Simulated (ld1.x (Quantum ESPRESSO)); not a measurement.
**bismuth (Bi) PAW: all-electron and pseudo phase curves**

ld1.x (Quantum ESPRESSO) 7.5 input, shortened:

```
&input
   title='Bi', zed=83., rel=2, dft='PZ', iswitch=3,
   config='[Xe] 4f14 5d10 6s1 6p4', rel_dist='average'
 /
 &inputp
   pseudotype=3, lpaw=.true., tm=.true., lloc=-1, rcloc=1.60,
   nlcc=.true., new_core_ps=.true.,
   which_augfun='PSQ', rmatch_augfun_nc=.true.
 /
4
6S  1  0   1.00   0.00  1.30  1.80  0.0
6S  1  0   0.00  -0.80  1.30  1.80  0.0
6P  2  1   4.00   0.00  2.30  2.60  0.0
6P  2  1   0.00   0.10  2.30  2.60  0.0
 &test
   configts(1)='6s1 6p4'
 /
```

Open shells are filled in proportion to 2j + 1 (rel_dist='average').

The phase is arctan(r·u′/u) with u = r·R(r), unwrapped; energies in Ry, scanned from -3 to 5 Ry. A pole is an energy at which the radial function vanishes at the test radius. The pseudo phase is shifted by a multiple of π to meet the all-electron one at the reference energy, and phase errors are pseudo minus all-electron; the curves can meet again beyond the range given. Levels narrower than the energy grid can be missing from the lists of poles.

| channel | radius (bohr) | reference energy (Ry) | poles, all-electron | poles, pseudo | unbroken range about the reference energy with phases within 0.05 rad | phase error 1 Ry above the reference energy (rad) |
| --- | --- | --- | --- | --- | --- | --- |
| s | 2.86 | -1.15 | -0.46 | -0.46 | the whole range | -0.000 |
| p1/2 | 2.86 | -0.51 | 0.63 | 0.63, 1.46 | below 1.4 | -0.000 |
| p3/2 | 2.86 | -0.36 | 1.21 | 1.21 | the whole range | +0.000 |

The ghost test of this file was not conclusive.

Phases in the p1/2 channel:

| E (Ry) | all-electron | pseudo |
| --- | --- | --- |
| -3.00 | 1.328 | 1.328 |
| -2.76 | 1.312 | 1.312 |
| -2.52 | 1.292 | 1.292 |
| -2.28 | 1.267 | 1.267 |
| -2.04 | 1.234 | 1.234 |
| -1.80 | 1.189 | 1.188 |
| -1.56 | 1.121 | 1.120 |
| -1.32 | 1.008 | 1.008 |
| -1.08 | 0.792 | 0.792 |
| -0.84 | 0.301 | 0.301 |
| -0.60 | -0.539 | -0.539 |
| -0.36 | -1.076 | -1.076 |
| -0.12 | -1.313 | -1.313 |
| 0.12 | -1.435 | -1.435 |
| 0.36 | -1.511 | -1.511 |
| 0.60 | -1.564 | -1.565 |
| 0.84 | -1.606 | -1.606 |
| 1.08 | -1.641 | -1.643 |
| 1.32 | -1.673 | -1.685 |
| 1.56 | -1.704 | -4.822 |
| 1.80 | -1.736 | -4.864 |
| 2.04 | -1.772 | -4.900 |
| 2.28 | -1.815 | -4.939 |
| 2.52 | -1.868 | -4.986 |
| 2.76 | -1.940 | -5.047 |
| 3.00 | -2.046 | -5.133 |
| 3.24 | -2.219 | -5.262 |
| 3.48 | -2.528 | -5.481 |
| 3.72 | -3.066 | -5.873 |
| 3.96 | -3.664 | -6.462 |
| 4.20 | -4.043 | -6.972 |
| 4.44 | -4.249 | -7.268 |
| 4.68 | -4.370 | -7.434 |
| 4.92 | -4.449 | -7.537 |

The run behind this took 1.6 s of wall time on one thread (processor not recorded).
